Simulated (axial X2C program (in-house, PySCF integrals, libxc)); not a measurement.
FrC: cheaper levels and CCSD(T), with spin–orbit coupling

All values were computed with an axial X2C code built on PySCF integrals. Two-component (2c) means X2C with spin–orbit coupling and atomic mean-field two-electron Coulomb and Gaunt terms. Basis: Fr dyall-cv3z [16s18p12d6f1g], C dyall-v3z [7s6p2d1f] (cores contracted in-house); Gaussian nuclei, density fitting, unrestricted open shells. Masses: Fr 223.020 u, C 12.000 u.

State: Ω = 3/2 (⟨Sz⟩ = 1.50, ⟨Lz⟩ = 0.00 at HF); fragments Fr + C.

```csv
level,Re (Å),ωe (cm⁻¹),De (eV)
PBE0,2.767,303.4,2.26
HF,2.886,291.6,1.46
MP2,2.798,304.9,2.05
CCSD,2.813,300.9,1.93
B3LYP,2.807,288.5,2.01
```

Correlated methods: 13 electrons correlated (number of frozen shells: Fr 5 s, 4 p, 3 d, 1 f; C 1 s), 267 virtual spin orbitals or spinors in MP2, 90 natural virtuals in coupled cluster.

CCSD(T), same Hamiltonian and basis:

Re = 2.806 Å, ωe = 301.7 cm⁻¹, De = 1.96 eV; T1 = 0.010 (Lee–Taylor normalisation).

Problem. Give the differences from CCSD(T) in the columns below.

Solution. 

```
level  ΔRe (Å)  Δωe (cm⁻¹)  ΔDe (eV)
 PBE0   -0.039           2      0.30
   HF    0.080         -10     -0.50
  MP2   -0.008           3      0.09
 CCSD    0.007          -1     -0.03
B3LYP    0.001         -13      0.05
```

The state is one determinant whose occupation by symmetry is held fixed; it was picked as the lowest of a PBE0 search that is not exhaustive. Dissociation energies refer to the lowest single-determinant-based atoms at the same level and basis. Density functionals use the spin component along the axis (collinear). CCSD and (T) use frozen natural virtuals with an MP2 correction for the truncation; (T) itself is uncorrected, so its De runs slightly low. The 2c atoms are single determinants rather than J levels; their spin–orbit lowering is only partly caught, and De is too large by that part. This holds for PBE0, MP2, CCSD, B3LYP, CCSD(T). Without a current term, density functionals place determinants with orbital angular momentum somewhat too high. With several unpaired electrons one determinant need not be a pure state. This is the top spin component of a Σ state; components of lower Ω are not single determinants and can lie lower.

Run times: 5 timed runs behind this (inputs of 2 atoms) took 12 to 44 s of wall time each (median 14 s), on one thread of Arm Neoverse V1. The hosts were shared with other jobs, which can slow a run.
